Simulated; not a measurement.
The gradient vanishes at this geometry of SH4 (point group C3v).

```xyz
5

S      0.0000     0.0000    -0.3804
H      0.0000     0.0000     0.9455
H      1.6021     0.0000    -0.1884
H     -0.8011     1.3874    -0.1884
H     -0.8011    -1.3874    -0.1884
```
Charge 0, spin multiplicity 1.

Problem. Is this stationary point a minimum or a saddle point for frozen-core CCSD(T)/def2-TZVP, restricted? Give the evidence from the Hessian.

Solution. Saddle of order 2, 861i, 860i cm⁻¹. Modes (cm⁻¹): 861i, 860i, 556, 556, 1086, 1379, 1379, 1475, 2735. The lowest imaginary mode moves mainly H3, H4, H5. Stepping along it and relaxing lowers the energy by 1.97 eV: the bonds are kept, in a shape that is four-coordinate with largest angles of 157° and 157° (that point against this one: H–S 1.39 against 1.33/1.61 Å; sorted bond angles differing by up to 39°), and the point group is then C4v (minimum). At the first point: The log notes that the restricted HF determinant, a minimum among restricted ones, is lowered by spin polarisation, as is common in HF with low-lying triplets, stretched bonds or diradicals. At the first point: The multiplicity was held at 1; other spin states were not compared, and one may lie lower. At the first point: The T1 diagnostic is 0.024, a warning sign for a single-reference method.
